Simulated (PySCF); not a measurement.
Simulated absorption spectrum

Species: C3H5F2NS.
SMILES with atom numbers: `[NH2:1][C:2](=[S:3])[CH2:4][CH:5]([F:6])[F:7]` (hydrogens: H8, H9 on N1; H10, H11 on C4; H12 on C5)

Method used: PySCF, TDDFT CAM-B3LYP/def2-SVPD, vertical, gas phase, core orbitals frozen in the response. Geometry: GFN2-xTB, one conformer, isolated molecule. Torsions of this conformer, `[NH2:1][C:2](=[S:3])[CH2:4][CH:5]([F:6])[F:7]`: N1–C2–C4–C5 78°, C2–C4–C5–F6 178°, H–N1–C2–S3 4°, H–N1–C2–S3 171°.

Each state is given a Gaussian of 0.5 eV full width at half maximum, with ε(max) = 2.175×10⁸ f / Δν̃ (Δν̃ the width in cm⁻¹). The width is an assumption, not a result. The curve ends short of the highest state used, and states not computed would add to its high-energy end.

E (eV), ε (L mol⁻¹ cm⁻¹) and a bar:
```
     2.60          0 
     2.70          0 
     2.79          0 
     2.89          0 
     2.98          1 
     3.08          2 
     3.18          4 
     3.27          5 
     3.37          5 
     3.46          4 
     3.56          3 
     3.66          2 
     3.75          1 
     3.85          0 
     3.94          0 
     4.04          0 
     4.13          0 
     4.23          1 
     4.33          4 
     4.42         21 
     4.52         99 
     4.61        335 #
     4.71       1055 ###
     4.81       2661 #######
     4.90       5060 #############
     5.00       8370 #####################
     5.09      10891 ############################
     5.19      11821 ##############################
     5.29      10282 ##########################
     5.38       7521 ###################
     5.48       4387 ###########
     5.57       2469 ######
     5.67       1717 ####
     5.77       2258 ######
     5.86       3460 #########
     5.96       4917 ############
     6.05       5674 ##############
     6.15       5456 ##############
     6.24       4460 ###########
     6.34       3083 ########
     6.44       2012 #####
     6.53       1469 ####
     6.63       1194 ###
     6.72       1070 ###
```

(1) Where are the band maxima, and which computed states make them?

(2) Coming from long wavelengths, where does ε first pass 100 L mol⁻¹ cm⁻¹?

(3) On this curve, what absorbance would a 10⁻⁴ mol/L sample give at 355 nm over a 1 cm path?

(4) Does any computed singlet lie in the visible range?

## Answers

(1) 239 nm (5.18 eV), ε about 12000, made up of S2 (100%); 204 nm (6.08 eV), ε about 5700, made up of S3 (99%) (ε in L mol⁻¹ cm⁻¹; maxima over ε = 5, shares over 10%). The states used: S1 3.35 eV (f 0.0001); S2 5.18 eV (f 0.220); S3 6.07 eV (f 0.105); S4 6.47 eV (f 0.0078); S5 6.71 eV (f 0.013); S6 7.01 eV (f 0.0019); S7 7.13 eV (f 0.0040); S8 7.32 eV (f 0.031).

(2) At about 274 nm (4.52 eV), 1.17 eV above S1.

(3) 355 nm is 3.493 eV, where ε is about 3.9 L mol⁻¹ cm⁻¹, so A = ε c l ≈ 0.00039 (Beer–Lambert, with the gas-phase spectrum and the assumed width).

(4) No computed singlet lies in the visible range (380 to 750 nm); the lowest, at 370 nm, stands 0.09 eV above its violet end (3.26 eV); a Tamm–Dancoff triplet lies at 411 nm, without intensity as long as spin–orbit coupling is left out.

Time and hardware: the TDDFT CAM-B3LYP/def2-SVPD run behind this (12 atoms in its input) needed 30 s (wall time) on one thread of Arm Neoverse V1, with a peak memory of 0.83 GiB. The host was shared with other jobs, which can slow a run.
